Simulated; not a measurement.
Values are calculated unless marked as measured or tabulated.
Problem. Ionisation of Bk, [Rn] 5f9 7s2, to Bk+, [Rn] 5f9 7s1, under several functionals. Dirac Kohn-Sham, spin-unpolarised, spherical densities, finite nucleus; open shells fill j = l - 1/2 first; a radial shooting solver on a logarithmic mesh with Libxc functionals. The NIST Atomic Spectra Database gives 6.198 eV (measured). Rank these functionals by the error of their Delta-SCF ionisation energy: exchange-only PBE; exchange-only LDA; LDA (Slater exchange, Perdew-Wang correlation); PBE; OLYP; AM05; HCTH/407.

Solution. From best to worst: OLYP 6.123 eV (-0.075); exchange-only PBE 5.960 eV (-0.238); HCTH/407 6.463 eV (+0.265); AM05 6.484 eV (+0.286); exchange-only LDA 5.881 eV (-0.317); PBE 6.520 eV (+0.322); LDA (Slater exchange, Perdew-Wang correlation) 6.774 eV (+0.576). Spin polarisation and multiplet splitting are left out, so open shells lie too high by an amount that depends on their filling.

Beside tabulated values, note that spin-unpolarised runs miss the spin-polarisation part of the exchange energy of open shells.

Cost: 14 timed runs behind this took 0.26 to 0.28 s of wall time each (median 0.27 s), on one thread (processor not recorded).
